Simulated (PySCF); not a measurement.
A series of related molecules.

All values: PBE0/pcSseg-1 (PySCF) at GFN2-xTB geometries, gas phase, one conformer each.

Question: Rank by HOMO energy, highest first.
A. `COc1ccc(S[SiH3])cc1`
B. `COc1ccc(O[SiH3])cc1`
C. `COc1ccc(C(C)=O)cc1`
D. `C#CC1=CC=C(OC)C=C1`

Answer: B (-6.03 eV), D (-6.32 eV), A (-6.51 eV), C (-6.79 eV).

Question: Rank by the highest IAO charge on any atom, lowest value first.
A. `COc1ccc(C(C)=O)cc1`
B. `COc1ccc(C(=O)O)cc1`
C. `COC1=CC=C(S)C=C1`
D. `c1c(F)ccc(OC)c1`
E. `C#Cc1ccc(OC)cc1`
F. `COC1=CC=C(S[SiH3])C=C1`

Answer: C (+0.194 e), E (+0.209 e), D (+0.273 e), A (+0.378 e), B (+0.521 e), F (+0.558 e).

Question: Rank by HOMO–LUMO gap, highest first.
A. `C=Nc1ccc(OC)cc1`
B. `COc1ccc(Cl)cc1`
C. `COc1ccc(S)cc1`
D. `c1cc(ccc1O[SiH3])OC`
E. `COc1ccc(CF)cc1`
F. `COc1ccc(cc1)/C=N/[H]`

Answer: E (6.14 eV), B (5.95 eV), D (5.76 eV), C (5.53 eV), F (5.36 eV), A (5.12 eV).

All values together:

```
              SMILES    formula  μ (D)  HOMO (eV)  LUMO (eV)  lowest IAO charge (e)  highest IAO charge (e)  lowest Hirshfeld charge (e)  highest Hirshfeld charge (e)
[H]/N=C/c1ccc(OC)cc1     C8H9NO   1.17      -6.42      -1.06             -0.456 (N)              +0.252 (H)                   -0.229 (N)                    +0.111 (H)
  COc1ccc(C(=O)O)cc1     C8H8O3   2.50      -6.85      -1.15             -0.489 (O)              +0.521 (C)                   -0.279 (O)                    +0.200 (C)
  COc1ccc(C(C)=O)cc1    C9H10O2   3.32      -6.79      -1.35             -0.479 (C)              +0.378 (C)                   -0.240 (O)                    +0.156 (C)
     C=Nc1ccc(OC)cc1     C8H9NO   1.37      -6.07      -0.95             -0.327 (O)              +0.199 (C)                   -0.138 (N)                    +0.072 (C)
      COc1ccc(Cl)cc1    C7H7ClO   2.83      -6.48      -0.53             -0.326 (O)              +0.202 (C)                   -0.107 (O)                    +0.075 (C)
 COc1ccc(O[SiH3])cc1  C7H10O2Si   0.82      -6.03      -0.26             -0.591 (O)             +0.869 (Si)                   -0.197 (O)                   +0.388 (Si)
 COc1ccc(S[SiH3])cc1  C7H10OSSi   2.71      -6.51      -0.43             -0.326 (O)             +0.558 (Si)                   -0.107 (O)                   +0.291 (Si)
     C#Cc1ccc(OC)cc1      C9H8O   2.10      -6.32      -0.68             -0.323 (O)              +0.209 (C)                   -0.120 (C)                    +0.089 (H)
    CC#Cc1ccc(OC)cc1    C10H10O   1.34      -6.02      -0.43             -0.434 (C)              +0.204 (C)                   -0.108 (O)                    +0.076 (C)
       COc1ccc(S)cc1     C7H8OS   2.67      -5.91      -0.38             -0.329 (O)              +0.194 (C)                   -0.110 (O)                    +0.070 (C)
       COc1ccc(F)cc1     C7H7FO   2.54      -6.44      -0.48             -0.329 (O)              +0.273 (C)                   -0.110 (O)                    +0.074 (C)
      COc1ccc(CF)cc1     C8H9FO   1.34      -6.41      -0.27             -0.329 (O)              +0.200 (C)                 -0.110 (O/F)                    +0.073 (C)
```

Conformers: `[H]/[N:8]=[CH:7]/[c:6]1[cH:5][cH:4][c:3]([O:2][CH3:1])[cH:10][cH:9]1` with C1–O2–C3–C4 -1°, C5–C6–C7–N8 -1°; `[CH3:1][O:2][c:3]1[cH:4][cH:5][c:6]([C:7](=[O:8])[OH:9])[cH:10][cH:11]1` with C1–O2–C3–C4 180°, C5–C6–C7–O8 180°, C6–C7–O9–H 180°; `[CH3:1][O:2][c:3]1[cH:4][cH:5][c:6]([C:7]([CH3:8])=[O:9])[cH:10][cH:11]1` with C1–O2–C3–C4 180°, C5–C6–C7–C8 0°; `[CH2:1]=[N:2][c:3]1[cH:4][cH:5][c:6]([O:7][CH3:8])[cH:9][cH:10]1` with C1–N2–C3–C4 41°, C5–C6–O7–C8 180°; `[CH3:1][O:2][c:3]1[cH:4][cH:5][c:6]([Cl:7])[cH:8][cH:9]1` with C1–O2–C3–C4 180°; `[CH3:1][O:2][c:3]1[cH:4][cH:5][c:6]([O:7][SiH3:8])[cH:9][cH:10]1` with C1–O2–C3–C4 180°, C5–C6–O7–Si8 0°; `[CH3:1][O:2][c:3]1[cH:4][cH:5][c:6]([S:7][SiH3:8])[cH:9][cH:10]1` with C1–O2–C3–C4 3°, C5–C6–S7–Si8 94°; `[CH:1]#[C:2][c:3]1[cH:4][cH:5][c:6]([O:7][CH3:8])[cH:9][cH:10]1` with C5–C6–O7–C8 0°; `[CH3:1][C:2]#[C:3][c:4]1[cH:5][cH:6][c:7]([O:8][CH3:9])[cH:10][cH:11]1` with C6–C7–O8–C9 0°; `[CH3:1][O:2][c:3]1[cH:4][cH:5][c:6]([SH:7])[cH:8][cH:9]1` with C1–O2–C3–C4 -179°, C5–C6–S7–H 180°; `[CH3:1][O:2][c:3]1[cH:4][cH:5][c:6]([F:7])[cH:8][cH:9]1` with C1–O2–C3–C4 180°; `[CH3:1][O:2][c:3]1[cH:4][cH:5][c:6]([CH2:7][F:8])[cH:9][cH:10]1` with C1–O2–C3–C4 180°, C5–C6–C7–F8 180°.

Time and hardware: 12 timed runs behind this (PBE0/pcSseg-1 NMR shielding; inputs of 16 to 21 atoms) took 28 to 55 s of wall time each (median 42 s), on one thread of various Arm Neoverse and Intel Xeon processors. The hosts were shared with other jobs.
